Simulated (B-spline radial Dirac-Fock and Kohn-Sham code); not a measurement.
## Diagram lines of Md⁵⁶⁺

System: the Md⁵⁶⁺ ion in the configuration [Kr] 4d9.

These are calculated numbers from a radial atomic solver; the model is multi-electron Dirac-Fock with separately optimised hole states, Breit and Lamb-shift corrections added in first order. A line energy is the difference of two single-hole energies; the list is a selection of electric-dipole transitions between resolved j subshells. Electron correlation is not included.

```
 line  energy (keV)  wavelength (Å)
 Kβ2'       144.550        0.085772
Kβ2''       144.074        0.086056
  Kβ1       140.053        0.088526
  Kβ3       138.575        0.089471
  Kα1       124.171        0.099849
  Kα2       118.088         0.10499
  Lγ3        27.421         0.45215
  Lγ2        26.945         0.46014
  Lγ5        25.787         0.48081
  Lβ3        22.924         0.54086
  Lβ1        22.611         0.54833
  Lβ4        21.446         0.57813
   Lη        20.058         0.61814
  Lβ6        19.703         0.62926
  Lα2        16.528         0.75015
   Lℓ        13.974         0.88724
M1-N3        6.4047          1.9358
M1-N2        5.9287          2.0913
M2-N1        5.2994          2.3396
M4-N3        3.8510          3.2195
M3-N1        3.8215          3.2444
  Mζ2        3.3750          3.6736
```
